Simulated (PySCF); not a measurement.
Match the calculated data to a structure.

All candidates are C8H13N.

| technique | computed result |
| --- | --- |
| Rotational structure | rotational constants A, B, C: 2.282, 1.122, 1.024 GHz [GFN2-xTB] |
| 13C NMR | chemical shifts (computed TMS as zero) by class: 183.9 (1 C), 161.2 (1 C), 114.8 (1 C), 37.7 (1 C), 31.9 (1 C), 22.8 (1 C), 15.4 (1 C), 13.0 (1 C) ppm [GIAO PBE0/pcSseg-1] |
| 1H NMR | chemical shifts (computed TMS as zero) by class: 5.32 (1 H), 5.14 (1 H), 3.07 (1 H), 2.81 (1 H), 2.17 (1 H), 2.02 (1 H), 1.39 (3 H), 1.19 (1 H), 0.90 (3 H) ppm [GIAO PBE0/pcSseg-1] |
| Dipole | 2.90 D [PBE0/pcSseg-1] |
| NMR, other nuclei | isotropic shieldings of nuclei other than C and H, by class: -62 (1 N) ppm [GIAO PBE0/pcSseg-1] |

The electronic properties come from PySCF, for the isolated species, density fitting. Levels stand in brackets. The structure is a single GFN2-xTB conformer in the gas phase; no vibrational or solvent corrections. NMR classes are plain means over equivalent atoms (diastereotopic ones count apart unless rotation or inversion swaps them), as if these changed places fast.

Problem. Which candidate is it?
A. `C=N[C@@H]1CC[C@@H]2C[C@@H]2C1`
B. `C=C(CC)[C@@H]1N=C1CC`
C. `C=NC1=CCCCCC1`
D. `C=C(CC#N)C(C)(C)C`
E. `[H]/N=C1/C=CC[C@@H]1CCC`

Solution. B. It is `C=C(CC)[C@@H]1N=C1CC`. Numbering: `[CH2:1]=[C:2]([CH2:3][CH3:4])[C@@H:5]1[N:6]=[C:7]1[CH2:8][CH3:9]`. Its formula, C8H13N, gives 3 degrees of unsaturation: 1 ring and 2 π bonds in the structure found. 8 carbons fall into 8 classes; from least to most shielded: C=N carbon [C7] (183.9 ppm), fully substituted alkene carbon [C2] (161.2 ppm), terminal =CH2 carbon [C1] (114.8 ppm), ring sp3 carbon bound to nitrogen [C5] (37.7 ppm), allylic carbon [C3] (31.9 ppm), chain CH2 carbon [C8] (22.8 ppm), methyl carbon [C4] (15.4 ppm), methyl carbon [C9] (13.0 ppm). Hydrogen classes from least to most shielded: 1 H on a terminal =CH2 carbon, C1 (5.32 ppm), 1 H on a terminal =CH2 carbon, C1 (5.14 ppm), 1 H on a chain CH2 carbon, C8 (3.07 ppm), 1 H on a chain CH2 carbon, C8 (2.81 ppm), 1 H on an sp3 carbon bound to nitrogen, C5 (2.17 ppm), 1 H on an allylic carbon, C3 (2.02 ppm), 3 H on a methyl carbon, C9 (1.39 ppm), 1 H on an allylic carbon, C3 (1.19 ppm), 3 H on a methyl carbon, C4 (0.90 ppm, a mean of values up to 1.0 ppm apart in this geometry). The other shieldings belong to: -62 ppm, C=N nitrogen [N6]. The optimised geometry has point group C1 and is an asymmetric top.

The others, at the same levels:
- `C=NC1=CCCCCC1` fails: its computed 13C shifts are 166.2 (1 C), 146.0 (1 C), 117.0 (1 C), 38.3 (1 C), 37.6 (1 C), 31.9 (1 C), 31.7 (1 C), 29.1 (1 C) ppm, 1H shifts are 7.52 (1 H), 6.73 (1 H), 5.42 (1 H), 2.66 (2 H), 2.21 (2 H), 1.73 (2 H), 1.38 (2 H), 1.38 (2 H) ppm and rotational constant A is 2.885 GHz (against 2.282 GHz).
- `C=N[C@@H]1CC[C@@H]2C[C@@H]2C1` fails: its computed 13C shifts are 151.8 (1 C), 74.4 (1 C), 37.1 (1 C), 32.3 (1 C), 26.0 (1 C), 13.7 (1 C), 12.6 (1 C), 10.5 (1 C) ppm, 1H shifts are 7.76 (1 H), 7.09 (1 H), 2.65 (1 H), 2.09 (1 H), 1.95 (1 H), 1.92 (1 H), 1.89 (1 H), 1.45 (1 H), 1.16 (1 H), 0.93 (1 H), 0.90 (1 H), 0.66 (1 H), 0.01 (1 H) ppm and rotational constant A is 3.577 GHz (against 2.282 GHz).
- `C=C(CC#N)C(C)(C)C` fails: it has 6 carbon classes against 8; its computed 13C shifts are 159.3 (1 C), 123.9 (1 C), 120.8 (1 C), 39.0 (1 C), 30.8 (3 C), 22.6 (1 C) ppm, 1H shifts are 5.42 (1 H), 5.38 (1 H), 2.98 (2 H), 1.22 (9 H) ppm and rotational constant A is 2.438 GHz (against 2.282 GHz).
- `[H]/N=C1/C=CC[C@@H]1CCC` fails: its computed 13C shifts are 192.1 (1 C), 159.2 (1 C), 144.7 (1 C), 46.4 (1 C), 42.9 (1 C), 42.5 (1 C), 27.2 (1 C), 17.2 (1 C) ppm, 1H shifts are 10.39 (1 H), 7.12 (1 H), 6.54 (1 H), 2.86 (1 H), 2.22 (1 H), 1.96 (1 H), 1.47 (1 H), 1.44 (1 H), 1.23 (1 H), 1.08 (3 H), 0.90 (1 H) ppm and rotational constant A is 3.003 GHz (against 2.282 GHz).

Each candidate is one conformer, not necessarily the lowest. Dipoles, sizes and rotational constants follow the conformer. The torsions of the flexible species, by atom-mapped SMILES:
- `[CH2:1]=[C:2]([CH2:3][CH3:4])[C@@H:5]1[N:6]=[C:7]1[CH2:8][CH3:9]`: C1–C2–C3–C4 103°, C1–C2–C5–N6 -152°, N6–C7–C8–C9 -162°
- `[CH2:1]=[C:2]([CH2:3][C:4]#[N:5])[C:6]([CH3:7])([CH3:8])[CH3:9]`: C1–C2–C3–C4 -90°, C1–C2–C6–C7 -111°
- `[H]/[N:9]=[C:8]1\[C@@H:4]([CH2:3][CH2:2][CH3:1])[CH2:5][CH:6]=[CH:7]1`: C1–C2–C3–C4 179°, C2–C3–C4–C5 72°

The conformers of `C=NC1=CCCCCC1` and `C=N[C@@H]1CC[C@@H]2C[C@@H]2C1` aren't listed.

Timing: 5 timed runs behind this (PBE0/pcSseg-1 NMR shielding; inputs of 22 atoms) needed 42 s to 3.1 min of wall time each (median 49 s), on one thread of Arm Neoverse V1 or Intel Xeon at 2.5 GHz (where recorded). Some hosts were shared with other jobs.
